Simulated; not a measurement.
ZnMeNp (C6H14Zn), relaxed as a singlet with RKS r2SCAN-D4/def2-SVP, starting from the GFN2-xTB geometry. Force threshold 0.02 eV/Å.

Start:

```xyz
21

C    -0.197   -2.459    2.739
C    -1.252   -0.218   -0.522
C    -0.002    0.635   -0.740
C    -0.209    1.580   -1.933
C     0.284    1.469    0.510
C     1.201   -0.268   -1.025
Zn   -0.872   -1.423    1.095
H     0.025   -1.782    3.559
H     0.718   -3.000    2.512
H    -0.913   -3.186    3.110
H    -1.459   -0.777   -1.436
H    -2.106    0.443   -0.369
H    -0.407    1.012   -2.839
H     0.675    2.193   -2.099
H    -1.055    2.240   -1.753
H    -0.558    2.122    0.733
H     0.455    0.819    1.374
H     1.168    2.088    0.369
H     1.379   -0.945   -0.183
H     1.025   -0.867   -1.916
H     2.101    0.324   -1.184
```

```csv
step,energy (eV),largest force component (eV/Å),SCF passes
1,-54854.3620,1.553,19
2,-54854.5539,0.707,19
3,-54854.5847,0.045,19
4,-54854.5882,0.046,19
5,-54854.5911,0.071,19
6,-54854.5918,0.044,20
7,-54854.5920,0.011,20
```

Force components are those of the run's own axes.

End:

| atom | x (Å) | y (Å) | z (Å) |
| --- | --- | --- | --- |
| C1 | -0.341 | -2.505 | 2.688 |
| C2 | -1.141 | -0.265 | -0.386 |
| C3 | 0.049 | 0.655 | -0.727 |
| C4 | -0.288 | 1.535 | -1.940 |
| C5 | 0.366 | 1.556 | 0.475 |
| C6 | 1.283 | -0.198 | -1.052 |
| Zn7 | -0.752 | -1.394 | 1.154 |
| H8 | -0.145 | -1.900 | 3.589 |
| H9 | 0.553 | -3.128 | 2.513 |
| H10 | -1.173 | -3.189 | 2.929 |
| H11 | -1.392 | -0.891 | -1.264 |
| H12 | -2.042 | 0.349 | -0.190 |
| H13 | -0.517 | 0.915 | -2.823 |
| H14 | 0.551 | 2.202 | -2.204 |
| H15 | -1.169 | 2.165 | -1.735 |
| H16 | -0.510 | 2.164 | 0.757 |
| H17 | 0.653 | 0.954 | 1.358 |
| H18 | 1.201 | 2.243 | 0.259 |
| H19 | 1.578 | -0.818 | -0.184 |
| H20 | 1.084 | -0.879 | -1.896 |
| H21 | 2.151 | 0.429 | -1.319 |

By distances, no bond broke or formed. The bond that changes most is C1–Zn7, from 2.06 to 1.94 Å (atoms count from 1).

No frequencies were taken in this run, so the end may be a saddle point.

It took 29 s on 4 threads of Arm Neoverse V2 on a shared host.
